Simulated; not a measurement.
The same ligand exchange along the group B, Ga, In.

Gas-phase electronic energies from the program, PBE0-D4/def2-TZVP geometries. CCSD(T)/CBS adds triple-zeta CCSD(T) − MP2 to the extrapolated MP2 energy (def2 sets, frozen cores). This one scheme is used for every species. DFT in def2-TZVPP. Elements past krypton have def2 core potentials. For Ga, In outer-core shells are correlated without core-valence functions, which leaves a few kJ/mol of doubt a bond. Scalar relativity is left out up to krypton. Each species was taken in one conformer, which may not be the lowest.

```
                                                    reaction  CCSD(T)/CBS(def2) (kJ/mol)
                      `C=CB(C)Cl` + HCl → `C=CB(Cl)Cl` + CH₄                           ?
`C=[CH][Ga]([CH3])[Cl]` + HCl → `C=[CH][Ga]([Cl])[Cl]` + CH₄                        -126
`C=[CH][In]([CH3])[Cl]` + HCl → `C=[CH][In]([Cl])[Cl]` + CH₄                        -132
```

**Question.** Fill in the missing values. (Estimate.)

**Answer.** Computed: `C=CB(C)Cl` + HCl → `C=CB(Cl)Cl` + CH₄: -84.2 kJ/mol.

Largest T1 diagnostic: 0.013, for `C=[CH][In]([Cl])[Cl]`.

Wall times of runs on species here (2 to 11 atoms): PBE0-D4/def2-TZVPP single point (8 runs), 0.2 to 4.1 s each; CCSD(T)/def2-TZVPP single point (8 runs), 0.25 s to 4.8 min each. They ran on 2 to 4 threads of various AMD EPYC and Arm Neoverse processors (where recorded). Some hosts were shared, and the program was a development build.
